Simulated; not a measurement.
Consider the redistribution: `C=[CH][Zn][SiH3]` + `N=C[SiH2][GaH2]` → `[SiH3][Zn][GaH2]` + `C=C[SiH2]C=N`.

Isolated molecules relaxed with PBE0-D4/def2-TZVP; ΔE leaves out vibrations. CCSD(T)/CBS adds triple-zeta CCSD(T) − MP2 to the extrapolated MP2 energy (def2 sets, frozen cores). Functionals use def2-TZVPP. B3LYP here is the variant with VWN-RPA as its local correlation; programs differ in this. For Ga outer-core shells are correlated without core-valence functions, which leaves a few kJ/mol of doubt a bond. Scalar relativity is left out up to krypton. Each species was taken in one conformer, which may not be the lowest. Close contacts that the SMILES don't draw, and that count in the energies: Ga···N 2.14 Å in `N=C[SiH2][GaH2]`.

CCSD(T)/CBS gives +21.8 kJ/mol.

(1) Another level gave +23.4 kJ/mol. Which?
A. CCSD/def2-TZVPP
B. B2PLYP/def2-TZVPP
C. HF/def2-TZVPP
D. B3LYP-D4/def2-TZVPP

Largest T1 diagnostic among the species: 0.015.

Answers

(1) A. CCSD/def2-TZVPP 23.4, B3LYP-D4 9.3, B2PLYP 16.1, HF/def2-TZVPP -11.4 kJ/mol.

The D4 term adds +4.6 kJ/mol with B3LYP and +2.0 kJ/mol with PBE0; it sums over pairs of atoms, weighted by their polarisabilities, and B3LYP, whose exchange is more repulsive, gets the larger term. In def2-TZVPP, CCSD(T) changes the Hartree–Fock value by +41.3 kJ/mol (the triples alone add +6.6 kJ/mol) and MP2 changes it by +45.8 kJ/mol.

CCSD(T)/CBS has its own doubt, a few kJ/mol and more with outer-core shells, so smaller differences from it don't rank the levels.

Wall-clock times of runs on species here (8 to 12 atoms): PBE0-D4/def2-TZVPP single point (4 runs), 2.4 to 3.2 s each; B3LYP-D4/def2-TZVPP single point (4 runs), 3.6 to 4.9 s each; PBE0-D4/def2-TZVP vibrational analysis (3 runs), 1.8 to 1.9 min each; CCSD(T)/def2-TZVPP single point (2 runs), 81 s to 2.3 min each. They ran on 4 threads of various AMD EPYC and Arm Neoverse processors. The hosts were shared, so the times are rough. The program was a development build.
